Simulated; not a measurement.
## One molecule, several partners

CH₅N (SMILES CN) beside different partners, each pair relaxed from a docking trial to one local arrangement, named by its closest contact against the van der Waals radii; a more strongly bound one may exist. Pairs that react, share a proton or have a doubtful reference are left out. Counterpoise interaction energies from the frozen fragments; negative means bound. Gas-phase electronic energies, without zero-point energy, by CCSD(T) at an estimated basis limit (MP2 extrapolated from triple and quadruple zeta, plus CCSD(T) − MP2 in triple zeta); the program, def2-TZVPPD and QZVPPD, frozen cores, on PBE0-D4/def2-TZVP (TZVPD for anions) structures. Extrapolation: Hartree–Fock as exp(−7.88 √X), correlation as X^−2.97.

| partner | closest contact, atom of CH₅N first (Å) | Hartree–Fock limit (kcal/mol) | interaction energy (kcal/mol) |
| --- | --- | --- | --- |
| CH₂O (SMILES C=O) | H···O 2.30 | -1.86 | -3.91 |
| NH₄⁺ | H···H 1.65 | -1.80 | ? |
| Cl⁻ | H···Cl 2.30 | -6.69 | -10.23 |
| HCN | N···H 1.99 | -5.42 | -7.15 |
| CH₄ | N···H 2.59 | 0.49 | -1.11 |
| H₂S | N···H 2.03 | -0.43 | -4.12 |

(1) What is the interaction energy with NH₄⁺? (Judge from chemistry; the value comes from the calculation.)

T1 diagnostic: at most 0.016.

For scale, one of the runs: CCSD(T)/def2-TZVPPD, 270 basis functions, launched by `dft run in.yaml --threads 4 --pin off --events-out ev --progress --plain --max-ram 9574MiB`. The run took 2.7 min on 4 CPU threads of an Arm Neoverse V1 (shared host), with 7.3 GiB of host memory at its peak.

Answers

(1) By the calculation: -4.91 kcal/mol. It counts from the two fragments frozen as in the pair.
